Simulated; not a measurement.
Values are calculated unless marked as measured or tabulated.
Sr4+, 34 electrons, occupied as [Ar] 3d10 4s2 4p4 (the NIST ground configuration).

Code: a radial shooting solver on a logarithmic mesh with Libxc functionals. Model: Dirac Kohn-Sham, exchange-only PBE, spin-unpolarised, spherical densities, point nucleus; open shells fill j = l - 1/2 first.

Energy parts (hartree):
| part | energy |
|---|---|
| total | -3173.79453 |
| kinetic | 3271.19270 |
| electron-nucleus | -7604.27306 |
| Hartree | 1261.22285 |
| exchange | -101.93701 |

Orbitals (lengths in bohr, moments of r in powers of bohr):
\begin{tabular}{lrrrrrr}
orbital & occ. & eigenvalue (hartree) & <r^4> & <r> & <1/r> & small-component weight \\ \hline
1s1/2 & 2 & -587.2432 & 0.00001102 & 0.03916 & 39.00 & 1.91e-02 \\
2s1/2 & 2 & -80.98489 & 0.002119 & 0.1722 & 8.780 & 3.84e-03 \\
2p1/2 & 2 & -73.86250 & 0.001434 & 0.1475 & 8.752 & 3.83e-03 \\
2p3/2 & 4 & -71.34725 & 0.001573 & 0.1516 & 8.412 & 3.73e-03 \\
3s1/2 & 2 & -13.94544 & 0.1209 & 0.4916 & 2.936 & 9.69e-04 \\
3p1/2 & 2 & -11.35869 & 0.1318 & 0.4909 & 2.827 & 9.17e-04 \\
3p3/2 & 4 & -10.97234 & 0.1429 & 0.5013 & 2.746 & 8.89e-04 \\
3d3/2 & 4 & -6.43096 & 0.1800 & 0.4947 & 2.526 & 7.74e-04 \\
3d5/2 & 6 & -6.36336 & 0.1850 & 0.4983 & 2.504 & 7.65e-04 \\
4s1/2 & 2 & -3.03961 & 5.457 & 1.301 & 1.038 & 2.02e-04 \\
4p1/2 & 2 & -2.35967 & 8.388 & 1.432 & 0.9310 & 1.68e-04 \\
4p3/2 & 2 & -2.30847 & 8.979 & 1.458 & 0.9115 & 1.64e-04 \\
\end{tabular}

The highest occupied level is 4p3/2 at -62.817 eV. Summed over all electrons, <r^2> = 18.86 bohr^2, which gives a Langevin (diamagnetic) susceptibility term of -14.9 x 10^-6 cm^3/mol. For comparison, the ionisation energy in NIST's Atomic Spectra Database is 71 eV (semi-empirical). In exact Kohn-Sham theory the highest level is minus the ionisation energy, but local and semilocal functionals leave it too shallow, through self-interaction and a potential that decays too fast; potentials with the right tail come closer.

Beside tabulated values, note that spin-unpolarised runs miss the spin-polarisation part of the exchange energy of open shells.

Timing: the calculation behind this took 0.11 s of wall time on one thread (processor not recorded).
